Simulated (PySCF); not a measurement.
## Electron correlation in Pu⁹²⁺ (plutonium, charge +92)

1s2, closed-shell 1S. Computed with PySCF 2.14 in an uncontracted even-tempered set (15 s from 350 bohr⁻², ratio 2.2; 7 p from 530 bohr⁻², ratio 2.4; 4 d from 1600 bohr⁻², ratio 2.4; 3 f from 2400 bohr⁻², ratio 2.4; 3 g from 3600 bohr⁻², ratio 2.4), with no relativity, point nucleus. Frozen: nothing; 2 electrons correlated; the 11 highest virtual orbitals of each spin left out.

With two correlated electrons CCSD is exact within the correlated space (frozen core and kept virtual orbitals).

| level | correlation energy (mhartree) |
| --- | --- |
| CCSD | -45.86 |

Diagnostics: T1 = 2.4e-07, D1 = 0.0000, largest double amplitude 0.000.

A non-relativistic calculation at this Z misses sizeable relativistic shifts.

Cost of the coupled-cluster step: roughly 4 core-seconds, for 2 correlated electrons.

At this charge a non-relativistic calculation is a model, useful for the Z dependence of the correlation energy.
